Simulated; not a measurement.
A set of 12 reactions (redistribution), with CCSD(T)/CBS values in kJ/mol:

```csv
reaction,ΔE
`C[O][Y]([NH2])[O]C` + `C[NH][GeH]([Cl])[Cl]` → `C[O][Y]([NH2])[Cl]` + `C[NH][GeH]([Cl])[O]C`,-29.2
`[OH][In]([OH])[Br]` + `[NH2][Sn][OH]` → `[NH2][In]([OH])[Br]` + `[OH][Sn][OH]`,-25.2
`[CH3][AlH][SiH2]Br` + `C[SiH2]S[SiH3]` → `[CH3][AlH][SiH2]S[SiH3]` + `C[SiH2]Br`,-14.7
`C[S][Cd][F]` + `[OH][GeH]` → `[OH][Cd][F]` + `C[S][GeH]`,39.5
`OP[SiH2][SeH]` + `CC[SiH2]F` → `F[SiH2][SeH]` + `CC[SiH2]PO`,1.1
`[OH][In]([OH])[Br]` + `OC(F)(F)N[SiH3]` → `[OH][In]([F])[Br]` + `OC(O)(F)N[SiH3]`,-24.5
`OB(O)[Se]C(F)(F)F` + `[CH3][SnH2][F]` → `C[Se]B(O)O` + `[F][SnH2][C](F)(F)F`,30.6
`[CH3][Al]([OH])[C](=N)Cl` + `BN` → `[CH3][AlH][OH]` + `N=C(Cl)BN`,-3.1
`O[SiH2]S[SiH3]` + `B[O][GeH3]` → `BO[SiH2]S[SiH3]` + `[OH][GeH3]`,11.3
`N=C[SiH](N)F` + `N[SiH2][O][SnH3]` → `N[SiH](F)[O][SnH3]` + `N=C[SiH2]N`,-8.5
`O[SiH](O)O` + `[NH2][AlH][CH2][SiH2]Cl` → `O[SiH](O)C[SiH2]Cl` + `[NH2][AlH][OH]`,-21.0
`C[CH2][Sn][F]` + `C[N](C)[Mg][OH]` → `C[N](C)[Sn][F]` + `C[CH2][Mg][OH]`,-29.3
```

Program: an electronic-structure code. Geometries: PBE0-D4/def2-TZVP. ΔE: electronic, gas phase. CCSD(T)/CBS is the MP2 limit (def2-TZVPP, def2-QZVPP) plus CCSD(T) − MP2 in def2-TZVPP, frozen cores. This one scheme is used for every species. DFT in def2-TZVPP. B3LYP here is the variant with VWN-RPA as its local correlation; programs differ in this. def2 core potentials past Kr. For Br, Cd, Ge, In, Mg, Se, Sn, Y outer-core shells are correlated without core-valence functions, which leaves a few kJ/mol of doubt a bond. Scalar relativity is left out up to krypton. One conformer a species, not always the lowest. Close contacts that the SMILES don't draw, and that count in the energies: Br···Al 2.67 Å in `[CH3][AlH][SiH2]Br`; H···Al 1.98 Å in `[CH3][AlH][SiH2]S[SiH3]`.

**Question.** Give the mean, mean absolute and largest difference (level minus CCSD(T)/CBS, kJ/mol) for: r2SCAN-D4, PBE0-D4, B3LYP-D4, ωB97X-V, ωB97M-V, B3LYP, HF/def2-TZVPP, MP2/def2-TZVPP, SCS-MP2/def2-TZVPP, HF/def2-QZVPP, MP2/def2-QZVPP, HF/CBS(def2), MP2/CBS(def2), CCSD/CBS(def2). (Best estimate.)

**Answer.** The calculation gave: 
```json
{"level": "r2SCAN-D4", "mean": "0.1", "mean absolute": "1.3", "largest": "-3.4"}
{"level": "PBE0-D4", "mean": "0.3", "mean absolute": "1.2", "largest": "4.4"}
{"level": "B3LYP-D4", "mean": "0.6", "mean absolute": "1.9", "largest": "5.4"}
{"level": "ωB97X-V", "mean": "0.9", "mean absolute": "1.6", "largest": "6.9"}
{"level": "ωB97M-V", "mean": "1.7", "mean absolute": "1.8", "largest": "7.2"}
{"level": "B3LYP", "mean": "2.1", "mean absolute": "3.1", "largest": "8.3"}
{"level": "HF/def2-TZVPP", "mean": "3.3", "mean absolute": "7.4", "largest": "19.2"}
{"level": "MP2/def2-TZVPP", "mean": "1.1", "mean absolute": "1.5", "largest": "3.2"}
{"level": "SCS-MP2/def2-TZVPP", "mean": "1.5", "mean absolute": "1.9", "largest": "5.3"}
{"level": "HF/def2-QZVPP", "mean": "3.2", "mean absolute": "7.4", "largest": "20.0"}
{"level": "MP2/def2-QZVPP", "mean": "0.5", "mean absolute": "1.1", "largest": "2.8"}
{"level": "HF/CBS(def2)", "mean": "3.1", "mean absolute": "7.4", "largest": "20.1"}
{"level": "MP2/CBS(def2)", "mean": "0.2", "mean absolute": "1.2", "largest": "2.5"}
{"level": "CCSD/CBS(def2)", "mean": "0.6", "mean absolute": "1.2", "largest": "4.9"}
```

The largest T1 diagnostic in the set is 0.018, for `[OH][Sn][OH]` (customary mark 0.02).

CCSD(T)/CBS is a level of theory with its own doubt, and the functionals carry their triple-zeta basis error, so these figures describe this set and don't rank the functionals.

Wall-clock times of runs on species here (4 to 14 atoms): PBE0-D4/def2-TZVPP single point (47 runs), 0.4 to 19 s each on 2 to 4 threads, plus one NVIDIA H100 GPU for 4 of the runs; r2SCAN-D4/def2-TZVPP single point (47 runs), 0.75 to 27 s each on 2 to 4 threads, plus one NVIDIA H100 GPU for 4 of the runs; B97M-V/def2-TZVPP single point (32 runs), 1.1 to 43 s each on 2 to 4 threads; MP2/def2-QZVPP single point (41 runs), 3.5 to 98 s each on 2 to 4 threads, plus one NVIDIA H100 GPU for 8 of the runs; PBE0-D4/def2-TZVP relaxation (47 runs), 2.2 s to 6.6 min each on 2 to 4 threads, plus one NVIDIA H100 GPU for 10 of the runs; PBE0-D4/def2-TZVP vibrational analysis (32 runs), 9 s to 11 min each on 2 to 4 threads, plus one NVIDIA H100 GPU for 3 of the runs. They ran on various AMD EPYC, Arm Neoverse and Intel Xeon processors (where recorded). Some hosts and some GPUs were shared, and the program was a development build.
